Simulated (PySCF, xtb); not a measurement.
B(F)(Cl)2(NH3) (BCl₂FH₃N), SMILES FB(Cl)Cl.N (of its parts, which are bonded in the computed structure), neutral, multiplicity 1.

GFN2-xTB (xtb) at its own geometry gives an orbital gap of 8.71 eV and a dipole moment of 6.70 D.

Geometry: TPSSh-D3(BJ)/def2-SVP.

Problem. What does ωB97X/def2-TZVP in PySCF give? (Estimate from the structure and the level; the computed values follow.)

Solution. gap 12.40 eV (levels -10.60 and 1.79 eV), dipole 6.38 D.
